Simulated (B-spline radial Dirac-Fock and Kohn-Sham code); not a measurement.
**Relativistic shifts of the levels of Bh³⁺**

System: bohrium as Bh³⁺ in the configuration [Rn] 5f14 6d4 (predicted ground configuration).

Both columns are ΔSCF binding energies of the configuration average from an atomic code on a B-spline grid: non-relativistic Hartree-Fock with a point nucleus, and Dirac-Fock with a finite nucleus and the Coulomb interaction alone, averaged over the two j levels with weights 2j+1.

```
shell  Hartree-Fock (eV)  Dirac-Fock (eV)  shift (eV)  shift (%)
   1s           138205.8         170146.1   +31940.35     +23.11
   2s            24903.1          34009.3    +9106.17     +36.57
   2p            24186.7          27379.9    +3193.17     +13.20
   3s             6685.9           9087.5    +2401.58     +35.92
   3p             6325.0           7258.6     +933.68     +14.76
   3d             5657.3           5628.6      -28.64      -0.51
   4s             1887.4           2585.7     +698.24     +36.99
   4p             1710.6           1976.4     +265.78     +15.54
   4d             1381.1           1371.6       -9.54      -0.69
   4f              917.8            846.9      -70.88      -7.72
   5s              478.1            671.4     +193.29     +40.42
   5p              401.4            468.4      +66.97     +16.68
   5d              262.9            255.4       -7.42      -2.82
   5f              88.13            71.81      -16.32     -18.51
   6s              98.82            138.9      +40.13     +40.61
   6p              72.95            83.79      +10.84     +14.86
   6d              37.08            34.97       -2.11      -5.69
```

Relativity binds 1s, 2s, 2p, 3s, 3p, 4s, 4p, 5s, 5p, 6s, 6p more strongly, among those listed most of all 6s in relative terms, and 3d, 4d, 4f, 5d, 5f, 6d more weakly, because the contracted s and p shells screen the nucleus better.

Values without a named source are computed, but for edge energies of neutral atoms, which are taken from tables.
